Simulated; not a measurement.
`BOC(F)Br` + H₂ → `BOCF` + HBr at 500 K and 1 bar (hydrogenolysis of a C–Br bond).

Program: an electronic-structure code. Geometries: PBE0-D4/def2-TZVP. ΔE: electronic, gas phase. CCSD(T)/CBS is the MP2 limit (def2-TZVPP, def2-QZVPP) plus CCSD(T) − MP2 in def2-TZVPP, frozen cores. This one scheme is used for every species. For Br outer-core shells are correlated without core-valence functions, which leaves a few kJ/mol of doubt a bond. Scalar relativity is left out up to krypton. Each species was taken in one conformer, which may not be the lowest.

```csv
species,CCSD(T)/CBS energy (Eh),H − E (kJ/mol),S (J/(mol·K))
`BOC(F)Br`,-2812.95053,160.6,380.5
H₂,-1.17544,41.0,145.5
`BOCF`,-240.23545,181.4,330.8
HBr,-2573.91920,30.5,213.7
```

H − E and S are ideal-gas, rigid-rotor, harmonic terms from PBE0-D4/def2-TZVP, for one conformer and one mirror image of each species. For small species the MP2-based limit differs from directly extrapolated CCSD(T) by up to some mEh (0.8 for H₂); such offsets cancel only in part. 1 Eh = 2625.50 kJ/mol, R = 8.31446 J/(mol·K).

**Question.** By hand: ΔE, ΔH, ΔS and ΔG.

**Answer.** ΔE = (-240.23545) + (-2573.91920) − (-2812.95053) − (-1.17544) = -0.02868 Eh = -75.3 kJ/mol. Δ(H − E) = 181.4 + 30.5 − 160.6 − 41.0 = 10.3, so ΔH = -65.0 kJ/mol. ΔS = 330.8 + 213.7 − 380.5 − 145.5 = 18.5 J/(mol·K). ΔG = -65.0 − 500 × (18.5)/1000 = -74.2 kJ/mol.

**Question.** By hand: the equilibrium constant, and the temperature at which ΔG would vanish if ΔH and ΔS stayed fixed.

**Answer.** log₁₀ K = −ΔG/(RT ln 10) = 7.8. ΔH and −TΔS have one sign here, so there is no such temperature.

ΔH outweighs TΔS. A doubt of 5 kJ/mol in ΔE shifts log₁₀ K by 0.5 here. Other conformers and mirror images would add mixing entropy, several J/(mol·K) or more a flexible species. Modes under 60 cm⁻¹, often nearly free rotors, make the harmonic entropy too high. These are equilibria of isolated gas molecules and say nothing of rates. Largest T1 diagnostic: 0.013 (customary marks: 0.02 for closed shells, 0.045 for open ones).

Wall times of runs on species here (2 to 8 atoms): PBE0-D4/def2-TZVPP single point (4 runs), 0.05 to 2.1 s each on 2 to 4 threads; CCSD(T)/def2-QZVPP single point (2 runs), 0.15 to 6.5 s each on 2 threads; MP2/def2-QZVPP single point (2 runs), 14 s each on 2 to 4 threads; PBE0-D4/def2-TZVP relaxation (4 runs), 0.15 to 29 s each on 2 to 4 threads; CCSD(T)/def2-TZVPP single point (4 runs), 0.1 s to 1.9 min each on 2 to 4 threads; PBE0-D4/def2-TZVP vibrational analysis (4 runs), 0.15 to 87 s each on 2 to 4 threads. They ran on various AMD EPYC and Arm Neoverse processors (where recorded). Some hosts were shared with other jobs. The program was a development build.
